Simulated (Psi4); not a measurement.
singlet methylene (CH₂), singlet, geometry from GFN2-xTB.

Psi4 was given this input:
```
memory 2 GB

molecule mol {
0 1
  C     0.004039    0.001241    0.164635
  H     0.000296    0.877908   -0.500855
  H    -0.024531   -0.885353   -0.486957
}

set basis pcseg-1
set reference rks

energy('cam-b3lyp')
print_variables()
```

Q: What does this run give for the number of basis functions, dipole moment, nuclear repulsion energy, total energy?

A: 
```
Item                              Result
-------------------------  -------------
number of basis functions             24
dipole moment                     2.07 D
nuclear repulsion energy       6.0695 Eh
total energy               -39.095747 Ha
```
